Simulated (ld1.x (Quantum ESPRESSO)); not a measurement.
## Logarithmic derivatives: F, TM

```
Element                 : F (Z = 9)
Generator               : ld1.x (Quantum ESPRESSO) 7.5
Type                    : norm-conserving Troullier–Martins (Kleinman–Bylander form)
Functional              : PBE
Relativity              : scalar-relativistic
Frozen core             : [He]
Valence charge          : 7
Reference configuration : 2s2 2p5
Partial waves           : 2s (bound): rc 0.70 bohr; 2p (bound): rc 1.90 bohr; 3d channel at 0.3 Ry: rc 1.80 bohr
Local potential         : all-electron potential smoothed inside 1.30 bohr (lloc = -2)
Core correction         : none
```

The phase is arctan(r·u′/u) with u = r·R(r), unwrapped; energies in Ry, scanned from -4 to 5 Ry. A pole is an energy at which the radial function vanishes at the test radius. The pseudo phase is shifted by a multiple of π to meet the all-electron one at the reference energy, and phase errors are pseudo minus all-electron; the curves can meet again beyond the range given. Levels narrower than the energy grid can be missing from the lists of poles.

Question: For each channel, where are the poles, and over which energies does the pseudopotential scatter like the atom?

Answer:

```
channel  radius (bohr)  reference energy (Ry)  poles, all-electron  poles, pseudo  unbroken range about the reference energy with phases within 0.05 rad  phase error 1 Ry above the reference energy (rad)
      s           2.06                  -2.20                -1.93          -1.93                                                              below 2.0                                             -0.000
      p           2.06                  -0.82                -0.46          -0.45                                                              below 1.4                                             +0.009
      d           2.06                   0.30                 none           none                                                        the whole range                                             +0.000
```

Phases in the d channel:

```tsv
E (Ry)	all-electron	pseudo
-4.00	1.357	1.357
-3.52	1.346	1.346
-3.04	1.334	1.334
-2.56	1.320	1.320
-2.08	1.303	1.303
-1.60	1.283	1.283
-1.12	1.257	1.257
-0.64	1.224	1.224
-0.16	1.180	1.180
0.32	1.117	1.117
0.80	1.021	1.021
1.28	0.857	0.857
1.76	0.538	0.539
2.24	-0.074	-0.071
2.72	-0.743	-0.739
3.20	-1.117	-1.113
3.68	-1.308	-1.304
4.16	-1.419	-1.416
4.64	-1.495	-1.491
```

Timing: the run behind this took 1.9 s of wall time on one thread (processor not recorded).
